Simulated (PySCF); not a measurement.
C4H11BF3N.
Geometry (PBE0-D3(BJ)/def2-SVP, Å), atoms numbered from 1 in this order:
```xyz
20
C4H11BF3N angstrom
B     -1.039   -1.081   -0.952
N     -0.394    0.173   -0.083
C     -0.771    0.028    1.336
C     -0.986    1.417   -0.614
C      1.065    0.272   -0.296
C      1.989   -0.637    0.496
F      1.700   -1.925    0.431
F      2.027   -0.293    1.792
F      3.223   -0.462    0.010
H     -0.698   -0.862   -2.109
H     -0.576   -2.109   -0.497
H     -2.248   -0.984   -0.780
H     -0.348    0.841    1.945
H     -0.424   -0.942    1.708
H     -1.866    0.045    1.390
H     -0.695    1.531   -1.665
H     -2.077    1.327   -0.566
H     -0.648    2.288   -0.030
H      1.409    1.291   -0.055
H      1.249    0.081   -1.361
```

Theory: PBE0-D3(BJ)/def2-SVP geometry optimisation, gas phase in PySCF.

Masses are those of the commonest isotopes; rigid-rotor values at the optimised geometry. The values belong to one conformer with, in the numbering `[BH3-:1][N+:2]([CH3:3])([CH3:4])[CH2:5][C:6]([F:7])([F:8])[F:9]`, B1–N2–C5–C6 -82°.

Question: Give the principal moments of inertia and the rotational constants in MHz.

Answer: Ia = 193.83, Ib = 469.68, Ic = 477.92 u·Å²; 505379 MHz·u·Å²/I gives A = 2607, B = 1076, C = 1057 MHz.

Question: Classify the top.

Answer: A near-prolate asymmetric top: κ = (2 × 1076 − 2607 − 1057)/(2607 − 1057) = -0.98.

Question: Is it planar, by Δ = Ic − Ia − Ib?

Answer: Not planar: Δ = Ic − Ia − Ib = -185.59 u·Å². For a rigid frame Δ = −2 Σ m c², so Σ m c² = 92.79 u·Å² lies off the ab plane: 19.09 from hydrogen and 73.71 from heavier atoms. The atom farthest from that plane is 1.89 Å away.

Question: Which lines would a microwave search look for?

Answer: The dipole components are |μa| = 0.53 D, |μb| = 4.77 D, |μc| = 1.60 D. The squared components, which scale the intensities, stand as 0.01 : 1.00 : 0.11 (a : b : c). Some lines, for components of 0.1 D or more:

| type | branch | J(Ka,Kc) | MHz | lower level (cm⁻¹) |
| --- | --- | --- | --- | --- |
| c | R | 1(1,0) ← 0(0,0) | 3683 | 0.000 |
| a | R | 2(1,2) ← 1(1,1) | 4248 | 0.122 |
| a | R | 2(1,1) ← 1(1,0) | 4285 | 0.123 |
| c | Q | 2(2,1) ← 2(1,1) | 4594 | 0.266 |
| b | Q | 2(2,0) ← 2(1,1) | 4594 | 0.266 |
| a | R | 3(0,3) ← 2(0,2) | 6400 | 0.213 |
| a | R | 3(2,1) ← 2(2,0) | 6401 | 0.419 |
| b | Q | 3(3,1) ← 3(2,2) | 7703 | 0.633 |
| c | R | 2(2,1) ← 1(1,1) | 8898 | 0.122 |
| b | R | 3(2,2) ← 2(1,1) | 10994 | 0.266 |
| b | R | 3(2,1) ← 2(1,2) | 11051 | 0.264 |
| b | R | 3(3,1) ← 2(2,0) | 14103 | 0.419 |
| c | R | 3(3,0) ← 2(2,0) | 14103 | 0.419 |
| b | R | 3(3,0) ← 2(2,1) | 14104 | 0.419 |

Stationary, but not proved a minimum. Zero-point vibration and centrifugal distortion are left out. A rigid rotor knows nothing of internal rotation, which can split or shift real lines. Quadrupole hyperfine structure (11B, 14N) is left out.

Cost: about 4 min of CPU time on one thread; the machine was shared, so the figure is rough. These figures are those of the optimisation.
